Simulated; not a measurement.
**Ligand exchange: CuBr + C2H3F → CuF + C2H3Br**

Species: CuBr (copper(i) bromide), singlet; C2H3F `C=CF`, singlet; CuF (fluorocopper), singlet; C2H3Br (vinyl bromide) `C=CBr`, singlet. The partners trade Br for F: Cu–Br and C–F bonds give way to Cu–F and C–Br.

Shapes, held fixed at every level: PBE0-D4/def2-TZVP. Programs: an electronic-structure code. The zero-point and thermal change to 298 K, harmonic and unscaled (PBE0-D4/def2-TZVP), is -3.2 kJ/mol.

| level | kind | ΔH(298 K) (kJ/mol) | core time (sum over the molecules) |
| --- | --- | --- | --- |
| HF/def2-SVP | Hartree–Fock | +157.4 | – |
| HF/def2-TZVPP | Hartree–Fock | +138.9 | – |
| SPW92/def2-TZVPP | LDA | +109.6 | 5.4 s |
| PBE-D4/def2-TZVPP | GGA | +95.4 | 10 s |
| B3LYP-D4/def2-TZVPP | global hybrid | +102.6 | 14 s |
| BHLYP-D4/def2-TZVPP | global hybrid | +119.1 | 12 s |
| wB97M-V/def2-TZVPP | range-separated hybrid | +107.4 | 39 s |

wB97M-V/def2-TZVPP gives ΔH(298 K) = +107.4 kJ/mol; the levels span +95.4 to +157.4. The median of the levels is +109.6. No measured value is set beside it here. Relativity is left out for Br unless named. Core time is wall time times threads, on shared x86 and Arm servers, and rough.

Cost: 32 timed runs behind this (inputs of 2 to 6 atoms) needed 0.4 to 30 s of wall time each (median 1.4 s), on 2 to 4 threads of various AMD EPYC and Arm Neoverse processors (where recorded). Some hosts were shared, so the times are rough. The program was a development build.
